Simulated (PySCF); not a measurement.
Finite-field polarisability of N⁺ (nitrogen, charge +1)

[He] 2s2 2p2, high-spin 3P determinant. All numbers are calculated (PySCF 2.14, no relativity, point nucleus, in dyall-acv3z). Frozen: 1s2. Energy changes in a uniform field (μhartree):

```
axis  F (au)        HF       MP2      CCSD   CCSD(T)
   x  0.0071  -100.733   -90.540   -91.969   -92.094
   x  0.0142  -402.922  -362.270  -367.925  -368.419
   y  0.0072  -100.905   -96.442   -95.345   -95.395
   y  0.0144  -403.662  -385.843  -381.460  -381.660
```

By symmetry the remaining axis equals y.

Task: Derive α along x at CCSD(T) from the two fields.

Result: With ΔE = −αF²/2 − γF⁴/24, α = −(16 ΔE(F) − ΔE(2F))/(6F²) = 3.654 bohr³.

Task: And the mean polarisability at each level?

Result: The components xx, yy, zz at CCSD(T) are 3.654, 3.680, 3.680, the third axis being equal by symmetry to one of the two computed. Means: HF 3.927, MP2 3.678, CCSD 3.668, CCSD(T) 3.671 bohr³.
